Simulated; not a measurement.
Harmonic frequencies (cm⁻¹) at PBE0-D4/def2-TZVP from the program: 175, 192, 241, 302, 318, 337, 383, 397, 546, 806, 829, 868, 978, 991, 1577, 3613, 3711, 3929.

Each molecule was computed in one conformer, which needn't be the lowest.

Question: Which molecule is it?
A. `F[Si](S)(S)S`
B. `N[Si](O)(F)Cl`
C. `F[Si](F)(F)[SiH](Cl)Cl`
D. `O=C=N[SiH2]Cl`

Answer: B.

Wall times of runs on species here: PBE0-D4/def2-TZVP vibrational analysis (4 runs), 85 s to 3 min each. They ran on 2 to 4 threads of various AMD EPYC and Arm Neoverse processors (where recorded), plus one NVIDIA H100 GPU for one of the runs. Some shared hosts and GPUs; development build.
